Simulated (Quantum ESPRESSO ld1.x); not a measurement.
Problem. The table gives one normalised radial function P(r) = r R(r) (large component) of Th2+ in [Rn] 5f1 6d1 (r in bohr). Method: Dirac Kohn-Sham, PBEsol, spin-unpolarised, spherical densities, point nucleus; open shells fill j = l - 1/2 first; computed with ld1.x of Quantum ESPRESSO 7.5.

r,P
0.0008869,0.0561
0.001032,0.0619
0.001212,0.0684
0.001411,0.0750
0.001642,0.0818
0.001927,0.0893
0.002243,0.0964
0.002612,0.1034
0.003065,0.1103
0.003568,0.1161
0.004187,0.1208
0.004874,0.1235
0.005674,0.1237
0.006659,0.1204
0.007752,0.1130
0.009025,0.1008
0.01059,0.0816
0.01233,0.0570
0.01435,0.0259
0.01684,-0.0131
0.01961,-0.0547
0.02283,-0.0977
0.02679,-0.1399
0.03119,-0.1710
0.0363,-0.1863
0.0426,-0.1779
0.0496,-0.1410
0.05774,-0.0745
0.06776,0.0213
0.07888,0.1227
0.09257,0.2152
0.1078,0.2614
0.1255,0.2422
0.1472,0.1403
0.1714,-0.0195
0.1995,-0.1979
0.2341,-0.3375
0.2726,-0.3610
0.3173,-0.2465
0.3724,-0.0006
0.4335,0.2745
0.5047,0.4838
0.5923,0.5314
0.6895,0.3711
0.8027,0.0445
0.9419,-0.3737
1.097,-0.7209
1.277,-0.9292
1.498,-0.9635
1.744,-0.8467
2.047,-0.6350
2.383,-0.4200
2.774,-0.2412
3.255,-0.1142
3.789,-0.0472
4.411,-0.0162
5.177,-0.0042
6.027,-0.0009
7.016,-0.0001
8.233,0.0000
9.585,0.0000

Which n and l does it have? It may be an empty orbital.

Solution. n = 6, l = 0: the number of nodes gives n - l - 1 = 5, the rise at small r points to l (this Dirac orbital starts as r^gamma with gamma = sqrt((l + 1)^2 - (Z/c)^2) = 0.75; the j = 1/2 orbital of l + 1 starts with the same power, but with a smaller coefficient, and then steepens), and the extent must fit the shell. The curve is that of 6s1/2. 6s1/2: eigenvalue -55.557 eV, 5 radial nodes at r = 0.0160, 0.0656, 0.169, 0.373, 0.817 bohr, <r> = 1.55 bohr, 90 % of the charge inside 2.21 bohr.

Run time: the calculation behind this took 0.96 s of wall time on one thread (processor not recorded).
